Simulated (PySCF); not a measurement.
Ga2(mu-AsH2)2(H)4 (As2Ga2H8), SMILES [GaH2][AsH2].[GaH2][AsH2] (of the two monomers; the molecule is their bridged dimer), neutral, multiplicity 1. Atoms are numbered in the order given.

```xyz
12

Ga     0.7973     1.0426     0.0454
Ga    -0.7973    -1.0426     0.0454
As     0.2236    -3.2554    -0.0990
H      1.5605    -2.7123     0.4410
H     -0.2696    -3.5770     1.3268
H      0.0000     0.0000     1.2322
H      2.3219     0.6558     0.0482
As    -0.2236     3.2554    -0.0990
H     -1.5605     2.7123     0.4410
H      0.2696     3.5770     1.3268
H     -2.3219    -0.6558     0.0482
H      0.0000     0.0000    -1.1436
```
Charge 0, spin multiplicity 1.

Geometry: PBE-D3(BJ)/def2-SVP. The isomer is the one that the SMILES or the coordinates give; other isomers of the formula were not compared.

Computed with B3LYP/pcSseg-1 in PySCF.

GIAO shieldings, no solvent; atoms listed in one row are averaged. δ = σ(ref) − σ: ⁷⁵As against AsH3 (σ = 1863.6 ppm); ¹H against TMS (σ = 31.68 ppm), references at their B3LYP-D3(BJ)/def2-TZVP geometries, non-relativistic.

Question: Estimate the chemical shifts. (Estimate from the structure and the level; the computed values follow.)

Answer: 
```json
[
 {"nucleus": "⁷⁵As", "atoms": "As3, As8", "count": "2", "δ (ppm)": "-39.1"},
 {"nucleus": "¹H", "atoms": "H7, H11", "count": "2", "δ (ppm)": "5.60"},
 {"nucleus": "¹H", "atoms": "H6", "count": "1", "δ (ppm)": "3.95"},
 {"nucleus": "¹H", "atoms": "H12", "count": "1", "δ (ppm)": "3.25"},
 {"nucleus": "¹H", "atoms": "H4, H9", "count": "2", "δ (ppm)": "2.34"},
 {"nucleus": "¹H", "atoms": "H10, H5", "count": "2", "δ (ppm)": "2.19"}
]
```
